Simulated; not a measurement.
The numbers below are computed, except where a source is named.
Species: Bh IV. Configuration: [Rn] 5f14 6d4 (the NIST ground configuration).

Code: a radial shooting solver on a logarithmic mesh with Libxc functionals. Model: scalar-relativistic Kohn-Sham, LDA (Slater exchange, Perdew-Wang correlation), spin-unpolarised, spherical densities, finite nucleus; Fermi nuclear charge, rms radius 5.97 fm (estimated from 0.836 A^(1/3) + 0.57 fm).

Energy parts (hartree):
| part | energy |
|---|---|
| total | -41458.2071 |
| kinetic | 52852.2403 |
| electron-nucleus | -108595.2606 |
| Hartree | 14889.7924 |
| exchange-correlation | -604.9792 |

Orbitals (lengths in bohr, moments of r in powers of bohr; <r^-3> diverges for s and p1/2; r(90%) holds 90 % of the orbital's charge):
orbital  occ.  eigenvalue (hartree)  r(90%)  <r^-3>      <r^2>
1s          2             -6238.995  0.0202       -  0.0001651
2s          2             -1242.947  0.0707       -   0.002415
2p          6             -964.1109  0.0725   93170   0.002398
3s          2             -329.3637   0.172       -    0.01561
3p          6             -254.4121   0.187   24030    0.01809
3d         10             -204.2379   0.177    2256    0.01533
4s          2             -92.12394   0.356       -    0.07005
4p          6             -67.81249   0.397    6826    0.08642
4d         10             -48.70898   0.419   600.2    0.09316
4f         14             -30.27850   0.415   140.4    0.08551
5s          2             -23.41050   0.698       -     0.2754
5p          6             -15.40992   0.807    1883     0.3639
5d         10              -8.61751   0.938   142.8     0.4775
5f         14              -2.39829    1.27   21.64     0.8097
6s          2              -4.65701    1.48       -      1.230
6p          6              -2.66832    1.89   329.4      1.949
6d          4              -1.14719    2.82   13.80      4.105

The highest occupied level is 6d at -31.217 eV. The density falls to 0.001 e/bohr^3 at r = 3.64 bohr. For comparison, the ionisation energy in NIST's Atomic Spectra Database is 37.3 eV (semi-empirical). In exact Kohn-Sham theory the highest level is minus the ionisation energy, but local and semilocal functionals leave it too shallow, through self-interaction and a potential that decays too fast; potentials with the right tail come closer.

Beside tabulated values, note that spin-unpolarised runs miss the spin-polarisation part of the exchange energy of open shells, and scalar-relativistic runs lack spin-orbit coupling.

Timing: the calculation behind this took 0.24 s (wall time) on one thread (processor not recorded).
